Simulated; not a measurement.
Results of a calculation; reference values are marked as such.
All-electron atom: Bh I in [Rn] 5f14 6d5 7s2. Level of theory: scalar-relativistic Kohn-Sham, LDA (Slater exchange, Perdew-Wang correlation), spin-unpolarised, spherical densities, finite nucleus; Fermi nuclear charge, rms radius 5.97 fm (estimated from 0.836 A^(1/3) + 0.57 fm) (a radial shooting solver on a logarithmic mesh with Libxc functionals).

Radial electron density D(r) = 4 pi r^2 rho(r):

r (bohr),D(r) (e/bohr)
0.002642,121.8
0.0031,134.5
0.003609,145.5
0.004236,155.1
0.004971,161.6
0.005787,164.4
0.006791,163.4
0.007969,158.7
0.009277,151.9
0.01089,144.5
0.01278,140.1
0.01487,141.6
0.01745,151.5
0.02048,169.6
0.02384,191.0
0.02798,211.1
0.03284,220.7
0.03823,215.6
0.04486,198.3
0.05264,180.2
0.06129,175.0
0.07192,188.0
0.08372,208.7
0.09825,218.4
0.1153,201.5
0.1342,169.9
0.1575,147.0
0.1848,151.1
0.2152,165.5
0.2525,161.4
0.2963,127.9
0.345,89.39
0.4049,67.03
0.4751,64.74
0.5531,65.45
0.6491,58.10
0.7617,45.02
0.8867,33.37
1.041,24.25
1.221,17.41
1.422,12.22
1.668,8.099
1.942,5.460
2.279,3.689
2.675,2.494
3.114,1.631
3.654,0.9352
4.288,0.4610
4.992,0.1991
5.858,0.06736
6.874,0.01812
8.003,0.004126
9.391,0.0006665

D(r) has 5 maxima, at r = 0.00602, 0.0336, 0.0967, 0.229, 0.527 bohr, and minima at 0.0133, 0.0594, 0.167, 0.446 bohr, inside which lie 1.78, 10.57, 30.39, 62.93 electrons.

Time and hardware: the calculation behind this took 0.21 s of wall time on one thread (processor not recorded).
